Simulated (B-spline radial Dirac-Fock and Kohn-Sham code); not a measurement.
These are calculated numbers from a radial B-spline solver; the model is Dirac-Fock (average of configuration) total-energy differences with a finite nucleus, the Breit interaction including its frequency dependence, and self-energy and vacuum-polarisation corrections. Correlation energy is missing from these numbers.

Q: Identify the element and charge state from the binding energies below (tabulated ground configuration; the least bound level is included).

```csv
level,binding energy (eV)
1s,73468.1
2p3/2,12332.2
3s,4669.9
3p1/2,4420.2
3p3/2,4096.7
3d5/2,3618.5
4p3/2,1911.9
```

A: Re³⁹⁺: Z = 75 with 36 electrons, [Ar] 3d10 4s2 4p6. The hydrogen-like estimate √(E/Ry) = 73.5 for the K level lies 1.5 below Z (screening lowers it, relativity raises it); the outermost level, at 1911.9 eV, fixes the charge.

Q: Identify the element and charge state from the binding energies below (tabulated ground configuration; the least bound level is included).

| level | binding energy (eV) |
| --- | --- |
| 2s | 2173.9 |
| 2p1/2 | 1967.9 |
| 2p3/2 | 1908.1 |
| 3p3/2 | 340.9 |
| 3d3/2 | 210.7 |
| 3d5/2 | 209.2 |
| 4p | 97.26 |

A: Rb⁶⁺: Z = 37 with 31 electrons, [Ar] 3d10 4s2 4p1.

Q: Identify the element and charge state from the binding energies below (tabulated ground configuration; the least bound level is included).

```
level  binding energy (eV)
2p1/2              24107.3
2p3/2              19424.8
3p1/2               6399.6
   4s               2135.1
4p1/2               1952.6
4f5/2                930.4
   5d                524.9
```

A: Cm²⁰⁺: Z = 96 with 76 electrons, [Xe] 4f14 5d8.
